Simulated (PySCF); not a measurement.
**Calculated NMR data**

PySCF 2.14.0 with density-fitted response routines calculation with structure optimised with GFN2-xTB and NMR shieldings at PBE0/pcSseg-1/GIAO; gas phase, non-relativistic Hamiltonian, one averaged value for each set of equivalent atoms, one computed conformer.

Scale: $^{1}$H (σref 31.72) and $^{13}$C (σref 186.93) against TMS (reference shieldings calculated alike). Splittings of carbon signals by F and P are missing where no couplings were computed. Where no couplings were computed, multiplicities follow the n + 1 count of equivalent neighbours, and m marks all less simple cases (inequivalent or close neighbours, rings, F or P nearby). Shifts are as computed. Against solution values, carbons near 30 ppm lie about +3 ppm off and those near 130 ppm about +5 ppm. Of 1309 compounds with measured shifts, 239 miss one by over three times the rms of a fit or turn the order of signals round; such compounds aren't used in these exercises.

Compound 1 (C₃H₉FO₂Si₂). $^{1}$H NMR (500 MHz, computed): δ 5.94 (m, 1H), 5.20 (m, 1H), 5.08 (m, 1H), 4.91 (m, 1H), 4.89 (s, 3H), 2.96 (m, 1H), 2.87 (m, 1H). $^{13}$C{$^{1}$H} NMR (computed): δ 102.7, 67.2, 37.3. Structure: SMILES F[SiH2][C@@H]1C[C@@H](O[SiH3])O1.

Compound 2 (C₆H₇FSi). $^{1}$H NMR (500 MHz, computed): δ 7.16 (t, 1H), 5.55 (m, 2H), 5.09 (m, 2H), 1.97 (m, 2H). $^{13}$C{$^{1}$H} NMR (computed): δ 163.1, 133.9, 96.6, 96.2, 74.6, 19.2. Structure: `FCC#CC1=CC[SiH2]1`.

Time and hardware: of two timed runs behind this (PBE0/pcSseg-1 NMR shielding; inputs of 15 to 17 atoms), the shorter took 48 s of wall time and the longer 55 s, on one thread of Arm Neoverse N1 or Arm Neoverse V1. The hosts were shared, so the times are rough.
